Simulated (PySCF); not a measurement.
A calculated (PBE0, PySCF 2.14, cc-pVDZ-X2C, the spin-free X2C one-electron Hamiltonian (Gaussian nucleus)) atom or ion has these occupied shells.

```json
{"shell": "1s α", "electrons": "1", "orbital energy (eV)": "-121790.6", "rms radius, mean of both spins (bohr)": "0.0148"}
{"shell": "1s β", "electrons": "1", "orbital energy (eV)": "-121790.6", "rms radius, mean of both spins (bohr)": "0.0148"}
{"shell": "2s α", "electrons": "1", "orbital energy (eV)": "-23006.0", "rms radius, mean of both spins (bohr)": "0.0599"}
{"shell": "2s β", "electrons": "1", "orbital energy (eV)": "-23005.9", "rms radius, mean of both spins (bohr)": "0.0599"}
{"shell": "2p α", "electrons": "3", "orbital energy (eV)": "-19156.7", "rms radius, mean of both spins (bohr)": "0.0568"}
{"shell": "2p β", "electrons": "3", "orbital energy (eV)": "-19156.6", "rms radius, mean of both spins (bohr)": "0.0568"}
{"shell": "3s α", "electrons": "1", "orbital energy (eV)": "-5880.1", "rms radius, mean of both spins (bohr)": "0.153"}
{"shell": "3s β", "electrons": "1", "orbital energy (eV)": "-5879.4", "rms radius, mean of both spins (bohr)": "0.153"}
{"shell": "3p α", "electrons": "3", "orbital energy (eV)": "-4807.8", "rms radius, mean of both spins (bohr)": "0.158"}
{"shell": "3p β", "electrons": "3", "orbital energy (eV)": "-4807.2", "rms radius, mean of both spins (bohr)": "0.158"}
{"shell": "3d α", "electrons": "5", "orbital energy (eV)": "-3830.4", "rms radius, mean of both spins (bohr)": "0.146"}
{"shell": "3d β", "electrons": "5", "orbital energy (eV)": "-3829.8", "rms radius, mean of both spins (bohr)": "0.146"}
{"shell": "4s α", "electrons": "1", "orbital energy (eV)": "-1535.9", "rms radius, mean of both spins (bohr)": "0.329"}
{"shell": "4s β", "electrons": "1", "orbital energy (eV)": "-1535.5", "rms radius, mean of both spins (bohr)": "0.329"}
{"shell": "4p α", "electrons": "3", "orbital energy (eV)": "-1182.0", "rms radius, mean of both spins (bohr)": "0.354"}
{"shell": "4p β", "electrons": "3", "orbital energy (eV)": "-1181.6", "rms radius, mean of both spins (bohr)": "0.354"}
{"shell": "4d α", "electrons": "5", "orbital energy (eV)": "-812.94", "rms radius, mean of both spins (bohr)": "0.371"}
{"shell": "4d β", "electrons": "5", "orbital energy (eV)": "-812.51", "rms radius, mean of both spins (bohr)": "0.371"}
{"shell": "4f α", "electrons": "7", "orbital energy (eV)": "-435.99", "rms radius, mean of both spins (bohr)": "0.368"}
{"shell": "4f β", "electrons": "7", "orbital energy (eV)": "-435.21", "rms radius, mean of both spins (bohr)": "0.368"}
{"shell": "5s α", "electrons": "1", "orbital energy (eV)": "-355.60", "rms radius, mean of both spins (bohr)": "0.678"}
{"shell": "5s β", "electrons": "1", "orbital energy (eV)": "-353.40", "rms radius, mean of both spins (bohr)": "0.678"}
{"shell": "5p α", "electrons": "3", "orbital energy (eV)": "-243.84", "rms radius, mean of both spins (bohr)": "0.761"}
{"shell": "5p β", "electrons": "3", "orbital energy (eV)": "-240.93", "rms radius, mean of both spins (bohr)": "0.761"}
{"shell": "5d α", "electrons": "5", "orbital energy (eV)": "-122.00", "rms radius, mean of both spins (bohr)": "0.898"}
{"shell": "5d β", "electrons": "5", "orbital energy (eV)": "-117.96", "rms radius, mean of both spins (bohr)": "0.898"}
{"shell": "6s α", "electrons": "1", "orbital energy (eV)": "-62.111", "rms radius, mean of both spins (bohr)": "1.50"}
{"shell": "6s β", "electrons": "1", "orbital energy (eV)": "-58.709", "rms radius, mean of both spins (bohr)": "1.50"}
{"shell": "6p α", "electrons": "3", "orbital energy (eV)": "-34.161", "rms radius, mean of both spins (bohr)": "1.84"}
{"shell": "6p β", "electrons": "3", "orbital energy (eV)": "-31.239", "rms radius, mean of both spins (bohr)": "1.84"}
{"shell": "5f α", "electrons": "5", "orbital energy (eV)": "-14.502", "rms radius, mean of both spins (bohr)": "1.45"}
{"shell": "7s α", "electrons": "1", "orbital energy (eV)": "-10.540", "rms radius, mean of both spins (bohr)": "3.94"}
{"shell": "6d α", "electrons": "1", "orbital energy (eV)": "-9.763", "rms radius, mean of both spins (bohr)": "3.04"}
```

Question: Name the element and its charge.

Answer: Pu⁺ (plutonium, charge +1), in [Rn] 5f5 6d1 7s1, one real determinant (an excited configuration).
